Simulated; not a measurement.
**(CH2=CHGeO1.5)8 cube (charge 0, multiplicity 1)**

Computed with PBE0-D3(BJ)/def2-SVP // PBE-D3(BJ)/def2-SVP.

```
Item                    Value
-------------  --------------
HOMO                 -7.94 eV
dipole moment          0.82 D
LUMO                 -0.57 eV
HOMO–LUMO gap         7.37 eV
total energy   -18136.4584 Ha
```

Bond lengths (Å): Ge1–O9 1.782, Ge1–O10 1.783, Ge1–O11 1.784, Ge1–C21 1.930, Ge2–O9 1.783, Ge2–O12 1.785, Ge2–O13 1.784, Ge2–C26 1.930, Ge3–O12 1.782, Ge3–O14 1.783, Ge3–O15 1.784, Ge3–C31 1.931, Ge4–O10 1.783, Ge4–O14 1.783, Ge4–O16 1.781, Ge4–C36 1.930, Ge5–O11 1.784, Ge5–O17 1.783, Ge5–O18 1.784, Ge5–C41 1.930, Ge6–O13 1.783, Ge6–O17 1.783, Ge6–O19 1.785, Ge6–C46 1.930, Ge7–O15 1.783, Ge7–O19 1.782, Ge7–O20 1.782, Ge7–C51 1.932, Ge8–O16 1.783, Ge8–O18 1.781, Ge8–O20 1.785, Ge8–C56 1.930, C21–C22 1.345, C21–H23 1.104, C22–H24 1.103, C22–H25 1.104, C26–C27 1.344, C26–H28 1.103, C27–H29 1.103, C27–H30 1.104, C31–C32 1.345, C31–H33 1.104, C32–H34 1.103, C32–H35 1.104, C36–C37 1.345, C36–H38 1.104, C37–H39 1.103, C37–H40 1.104, C41–C42 1.344, C41–H43 1.103, C42–H44 1.103, C42–H45 1.104, C46–C47 1.344, C46–H48 1.103, C47–H49 1.103, C47–H50 1.104, C51–C52 1.345, C51–H53 1.104, C52–H54 1.103, C52–H55 1.104, C56–C57 1.344, C56–H58 1.104, C57–H59 1.103, C57–H60 1.104. Angles (°): O9–Ge1–O10 110.8, O9–Ge1–O11 109.4, O9–Ge1–C21 109.6, O10–Ge1–O11 110.2, O10–Ge1–C21 107.3, O11–Ge1–C21 109.5, O9–Ge2–O12 110.8, O9–Ge2–O13 108.9, O9–Ge2–C26 109.5, O12–Ge2–O13 110.6, O12–Ge2–C26 107.1, O13–Ge2–C26 109.9, O12–Ge3–O14 108.8, O12–Ge3–O15 110.9, O12–Ge3–C31 109.6, O14–Ge3–O15 110.8, O14–Ge3–C31 109.5, O15–Ge3–C31 107.1, O10–Ge4–O14 110.4, O10–Ge4–O16 109.1, O10–Ge4–C36 109.5, O14–Ge4–O16 110.3, O14–Ge4–C36 107.5, O16–Ge4–C36 110.0, O11–Ge5–O17 110.9, O11–Ge5–O18 110.5, O11–Ge5–C41 107.3, O17–Ge5–O18 108.6, O17–Ge5–C41 109.8, O18–Ge5–C41 109.6, O13–Ge6–O17 109.0, O13–Ge6–O19 110.2, O13–Ge6–C46 110.2, O17–Ge6–O19 110.2, O17–Ge6–C46 109.8, O19–Ge6–C46 107.4, O15–Ge7–O19 108.8, O15–Ge7–O20 111.1, O15–Ge7–C51 109.3, O19–Ge7–O20 110.6, O19–Ge7–C51 109.5, O20–Ge7–C51 107.4, O16–Ge8–O18 109.7, O16–Ge8–O20 109.6, O16–Ge8–C56 109.6, O18–Ge8–O20 111.1, O18–Ge8–C56 109.2, O20–Ge8–C56 107.7, Ge1–O9–Ge2 136.5, Ge1–O10–Ge4 135.4, Ge1–O11–Ge5 135.4, Ge2–O12–Ge3 136.2, Ge2–O13–Ge6 135.1, Ge3–O14–Ge4 135.7, Ge3–O15–Ge7 135.3, Ge4–O16–Ge8 137.1, Ge5–O17–Ge6 136.0, Ge5–O18–Ge8 136.0, Ge6–O19–Ge7 135.8, Ge7–O20–Ge8 135.4, Ge1–C21–C22 120.9, Ge1–C21–H23 118.0, C22–C21–H23 121.1, C21–C22–H24 121.1, C21–C22–H25 121.8, H24–C22–H25 117.1, Ge2–C26–C27 121.1, Ge2–C26–H28 117.8, C27–C26–H28 121.1, C26–C27–H29 121.2, C26–C27–H30 121.7, H29–C27–H30 117.1, Ge3–C31–C32 121.1, Ge3–C31–H33 117.8, C32–C31–H33 121.1, C31–C32–H34 121.1, C31–C32–H35 121.8, H34–C32–H35 117.1, Ge4–C36–C37 121.0, Ge4–C36–H38 117.8, C37–C36–H38 121.1, C36–C37–H39 121.2, C36–C37–H40 121.7, H39–C37–H40 117.1, Ge5–C41–C42 121.1, Ge5–C41–H43 117.7, C42–C41–H43 121.1, C41–C42–H44 121.2, C41–C42–H45 121.7, H44–C42–H45 117.1, Ge6–C46–C47 121.1, Ge6–C46–H48 117.8, C47–C46–H48 121.2, C46–C47–H49 121.2, C46–C47–H50 121.7, H49–C47–H50 117.1, Ge7–C51–C52 121.4, Ge7–C51–H53 117.7, C52–C51–H53 120.9, C51–C52–H54 121.2, C51–C52–H55 121.8, H54–C52–H55 116.9, Ge8–C56–C57 121.7, Ge8–C56–H58 117.4, C57–C56–H58 120.9, C56–C57–H59 121.4, C56–C57–H60 121.8, H59–C57–H60 116.8.
